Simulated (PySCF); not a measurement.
C$_{3}$H$_{8}$B, charge +1, triplet, at a GFN2-xTB geometry of the parent state (a state made from the parent by changing its charge; the spin is typed, not shown lowest); MP2/6-31G** in PySCF.

Here is a job for PySCF.
```python
from pyscf import gto, scf, mp

mol = gto.Mole()
mol.atom = '''
    C    -0.268206    1.499539    0.446048
    B    -0.012775    0.079892    0.022886
    C     1.462424   -0.510630    0.011133
    C    -1.216351   -0.859443   -0.418940
    H    -1.124640    2.073466    0.126084
    H     0.386118    2.053347    1.102127
    H     1.482097   -1.549823    0.333268
    H     2.150455    0.055510    0.634210
    H     1.868507   -0.497648   -0.999995
    H    -2.052097   -0.297243   -0.829145
    H    -0.910674   -1.604959   -1.149546
    H    -1.603091   -1.408912    0.439119
'''
mol.basis = '6-31g**'
mol.charge = 1
mol.spin = 2
mol.verbose = 4
mol.build()

mf = scf.UHF(mol)
mf.kernel()

pt = mp.MP2(mf)
pt.kernel()
print('E(MP2) = %.10f' % pt.e_tot)
mf.analyze()
```

What the program printed (banner, timings and long lists left out):

```
PySCF version 2.14.0

[INPUT] verbose = 4
[INPUT] num. atoms = 12
[INPUT] num. electrons = 30
[INPUT] charge = 1
[INPUT] spin (= nelec alpha-beta = 2S) = 2
[INPUT] symmetry False subgroup None
[INPUT] Mole.unit = angstrom
[INPUT] Symbol           X                Y                Z      unit          X                Y                Z       unit  Magmom
[...]
nuclear repulsion = 105.477545581119
number of shells = 48
number of NR pGTOs = 164
number of NR cGTOs = 96
basis = 6-31g**
ecp = {}

******** <class 'pyscf.scf.uhf.UHF'> ********
method = UHF
initial guess = minao
damping factor = 0
level_shift factor = 0
DIIS = <class 'pyscf.scf.diis.CDIIS'>
diis_start_cycle = 1
diis_space = 8
diis_damp = 0
SCF conv_tol = 1e-09
SCF conv_tol_grad = None
SCF max_cycles = 50
direct_scf = True
direct_scf_tol = 1e-13
number electrons alpha = 16  beta = 14
Set gradient conv threshold to 3.16228e-05
init E= -143.273298575365

cycle= 1 E= -142.473482339353  delta_E=  0.8  |g|= 0.315  |ddm|= 1.92
cycle= 2 E= -142.54920522381  delta_E= -0.0757  |g|= 0.106  |ddm|= 0.463
cycle= 3 E= -142.5576822118  delta_E= -0.00848  |g|= 0.0388  |ddm|= 0.122
cycle= 4 E= -142.559416612049  delta_E= -0.00173  |g|= 0.0122  |ddm|= 0.0663
cycle= 5 E= -142.559721583221  delta_E= -0.000305  |g|= 0.00594  |ddm|= 0.0262
cycle= 6 E= -142.559788988223  delta_E= -6.74e-05  |g|= 0.00251  |ddm|= 0.0134
cycle= 7 E= -142.559804288728  delta_E= -1.53e-05  |g|= 0.000939  |ddm|= 0.00739
cycle= 8 E= -142.559806622557  delta_E= -2.33e-06  |g|= 0.000289  |ddm|= 0.00306
cycle= 9 E= -142.559806852982  delta_E= -2.3e-07  |g|= 9.41e-05  |ddm|= 0.000881
cycle= 10 E= -142.559806877907  delta_E= -2.49e-08  |g|= 6.04e-05  |ddm|= 0.000219
cycle= 11 E= -142.55980688825  delta_E= -1.03e-08  |g|= 4.08e-05  |ddm|= 0.000122
cycle= 12 E= -142.559806898514  delta_E= -1.03e-08  |g|= 3.81e-05  |ddm|= 0.000135
cycle= 13 E= -142.559806905625  delta_E= -7.11e-09  |g|= 3.68e-05  |ddm|= 9.71e-05
cycle= 14 E= -142.559806915944  delta_E= -1.03e-08  |g|= 3.66e-05  |ddm|= 0.000143
cycle= 15 E= -142.559806932588  delta_E= -1.66e-08  |g|= 3.62e-05  |ddm|= 0.000232
cycle= 16 E= -142.559806978937  delta_E= -4.63e-08  |g|= 3.52e-05  |ddm|= 0.000661
cycle= 17 E= -142.559807108647  delta_E= -1.3e-07  |g|= 3.22e-05  |ddm|= 0.00198
cycle= 18 E= -142.559807409125  delta_E= -3e-07  |g|= 2.5e-05  |ddm|= 0.00577
cycle= 19 E= -142.559807538431  delta_E= -1.29e-07  |g|= 2.06e-05  |ddm|= 0.00363
[...]
converged SCF energy = -142.559807656402  <S^2> = 2.0259357  2S+1 = 3.017241
E(UMP2) = -143.04033592295  E_corr = -0.480528266547136
E(SCS-UMP2) = -143.046396568211  E_corr = -0.486588911809117
E(MP2) = -143.0403359229
Total Energy =                        -142.559807656402370
[...]
spin_pop of  6 H 2pz      -0.00001
spin_pop of  7 H 1s        0.03429
spin_pop of  7 H 2s        0.00066
spin_pop of  7 H 2px      -0.00018
spin_pop of  7 H 2py       0.00011
spin_pop of  7 H 2pz       0.00009
spin_pop of  8 H 1s       -0.00364
spin_pop of  8 H 2s        0.00033
spin_pop of  8 H 2px      -0.00006
spin_pop of  8 H 2py      -0.00000
spin_pop of  8 H 2pz       0.00004
spin_pop of  9 H 1s        0.03085
spin_pop of  9 H 2s        0.00063
spin_pop of  9 H 2px      -0.00014
spin_pop of  9 H 2py       0.00014
spin_pop of  9 H 2pz       0.00001
spin_pop of  10 H 1s       -0.01754
spin_pop of  10 H 2s        0.00017
spin_pop of  10 H 2px       0.00001
spin_pop of  10 H 2py      -0.00001
spin_pop of  10 H 2pz      -0.00002
spin_pop of  11 H 1s        0.00123
spin_pop of  11 H 2s        0.00041
spin_pop of  11 H 2px      -0.00006
spin_pop of  11 H 2py      -0.00003
spin_pop of  11 H 2pz       0.00008
 ** Mulliken Spin Density (per atom)  **
spin density of  0 C =      0.87880
spin density of  1 B =      0.38088
spin density of  2 C =      0.36539
spin density of  3 C =      0.38860
spin density of  4 H =     -0.02367
spin density of  5 H =     -0.02283
spin density of  6 H =     -0.01452
spin density of  7 H =      0.03497
spin density of  8 H =     -0.00334
spin density of  9 H =      0.03149
spin density of  10 H =     -0.01740
spin density of  11 H =      0.00162
 ** Mulliken pop alpha/beta on meta-lowdin orthogonal AOs **
 ** Mulliken pop       alpha | beta **
In total            16.00000 | 14.00000
 ** Mulliken atomic charges   ( Nelec_alpha | Nelec_beta ) **
charge of  0C =     -0.20301  (     3.54090      2.66211 )
charge of  1B =      0.35869  (     2.51109      2.13022 )
charge of  2C =     -0.27961  (     3.32250      2.95711 )
charge of  3C =     -0.27145  (     3.33003      2.94143 )
charge of  4H =      0.16007  (     0.40813      0.43180 )
charge of  5H =      0.16122  (     0.40798      0.43081 )
charge of  6H =      0.16203  (     0.41172      0.42624 )
charge of  7H =      0.19019  (     0.42239      0.38742 )
charge of  8H =      0.18142  (     0.40762      0.41096 )
charge of  9H =      0.19168  (     0.41990      0.38842 )
charge of  10H =      0.16187  (     0.41037      0.42776 )
charge of  11H =      0.18690  (     0.40736      0.40574 )

WARN: System has nonzero charge 1; the dipole moment is origin-dependent.
Location of origin: [0. 0. 0.]

Dipole moment(X, Y, Z, Debye): -0.00772, -0.63549, -0.19273
```
